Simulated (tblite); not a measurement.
C₅H₁₅SeSi₂, charge +1, singlet, geometry from GFN2-xTB (a state made from the parent by changing its charge); tblite with GFN1-xTB.

Here is a job for tblite.
```
$ tblite run mol.xyz --method gfn1 --charge 1 --spin 0 --spin-polarized --json tblite.json --no-restart

# file mol.xyz
23

C      3.63629044     0.60895657     0.75535384
Si     2.01947373     0.02387259    -0.01547822
C      2.23984704    -1.10440938    -1.51822069
Se     0.13599194     0.65166700     0.85398131
Si    -1.92275915    -0.34279573    -0.41222700
C     -1.78464750     0.51553423    -2.10163194
C     -1.54811273    -2.20576155    -0.37175647
C     -3.27290852     0.28444337     0.75797851
H      3.45231706     1.16010401     1.67493765
H      4.28852525    -0.23057797     0.98996723
H      4.17728799     1.26576157     0.07635533
H      1.34882471    -1.13708736    -2.13998063
H      3.06890730    -0.77209312    -2.14003650
H      2.46129837    -2.12213480    -1.20308861
H     -0.93064621     0.16988368    -2.67846420
H     -1.69373062     1.59287504    -1.98683539
H     -2.67414542     0.32569972    -2.69545412
H     -1.31388989    -2.53819601     0.63649348
H     -2.41426382    -2.76967874    -0.70589163
H     -0.71627181    -2.47878887    -1.01569838
H     -4.26368870     0.00721790     0.40788299
H     -3.14800329    -0.12607354     1.75783402
H     -3.24306317     1.36875500     0.84414770
```

Output, abridged:

```
xTB calculator
 | screened Coulomb repulsion
 | Coulomb electrostatics
 |  * isotropic Klopman-Ohno-Mataga-Nishimoto electrostatics
 |  * onsite third-order electrostatics
 | DFT-D3(BJ) dispersion correction
 | Interactions (1)
 | [1] spin polarization

halogen bonding energy    0.0000000000000E+00 Eh
repulsion energy          3.2889499120102E-01 Eh
dispersion energy        -1.1827141511072E-02 Eh
interaction energy        0.0000000000000E+00 Eh
number of electrons       4.8000000000000E+01 e
integral cutoff           2.8146159136829E+01 bohr

------------------------------------------------------------
  cycle        total energy    energy error   density error
------------------------------------------------------------
      1     -25.30114374511  -2.5618212E+01   4.0115723E-01
      2     -25.33671119484  -3.5567450E-02   2.2536718E-01
      3     -25.32203588654   1.4675308E-02   4.2096358E-02
      4     -25.33191439882  -9.8785123E-03   2.3411310E-02
      5     -25.33941686135  -7.5024625E-03   3.4644419E-03
      6     -25.33945288491  -3.6023561E-05   1.0525831E-03
      7     -25.33945379362  -9.0871461E-07   5.0668305E-04
      8     -25.33945721460  -3.4209817E-06   9.2772484E-05
      9     -25.33945721427   3.3509906E-10   8.1265624E-05
     10     -25.33945731634  -1.0206944E-07   5.3431249E-06
------------------------------------------------------------

electronic energy        -2.5656525166029E+01 Eh
total energy             -2.5339457316339E+01 Eh

Post processing:
 | Mayer-Wiberg bond orders

[Info] JSON dump of results written to 'tblite.json'
```
